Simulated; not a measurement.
Results of a calculation; reference values are marked as such.
All-electron atom: Bk75+ in [Ar] 3d4. Code: a radial shooting solver on a logarithmic mesh with Libxc functionals. Model: scalar-relativistic Kohn-Sham, PBE, spin-polarised, spherical densities, finite nucleus; open shells are filled with parallel spins first (spin-orbit coupling, left out, can overturn this in heavy ions); Fermi nuclear charge, rms radius 5.82 fm (estimated from 0.836 A^(1/3) + 0.57 fm).

Unscreened Slater integrals over Kohn-Sham orbitals (eV). They are taken over the spin-up orbitals.

\begin{tabular}{lr}
integral & value \\ \hline
F0(3d,3d) & 203.59 \\
F2(3d,3d) & 105.31 \\
F4(3d,3d) & 68.154 \\
F0(3d,3p) & 189.80 \\
F2(3d,3p) & 91.002 \\
G1(3d,3p) & 97.011 \\
G3(3d,3p) & 65.062 \\
F0(3d,3s) & 192.59 \\
G2(3d,3s) & 80.536 \\
F0(3d,2p) & 257.49 \\
F2(3d,2p) & 77.947 \\
G1(3d,2p) & 73.726 \\
G3(3d,2p) & 42.409 \\
F0(3p,3p) & 182.15 \\
F2(3p,3p) & 90.451 \\
F0(3p,3s) & 184.04 \\
G1(3p,3s) & 119.82 \\
F0(3p,2p) & 242.00 \\
F2(3p,2p) & 62.040 \\
G0(3p,2p) & 25.307 \\
G2(3p,2p) & 27.890 \\
F0(3s,3s) & 186.43 \\
F0(3s,2p) & 243.13 \\
G1(3s,2p) & 25.923 \\
F0(2p,2p) & 499.79 \\
F2(2p,2p) & 234.12 \\
\end{tabular}

Derived for the open shells (J is the average intra-shell exchange parameter used in DFT+U). 3d: Racah B = F2/49 - 5 F4/441 = 1.377 eV, C = 35 F4/441 = 5.409 eV, C/B = 3.93, F4/F2 = 0.647, J = (F2 + F4)/14 = 12.39 eV.

Run time: the run behind this needed 0.12 s on one thread (processor not recorded).
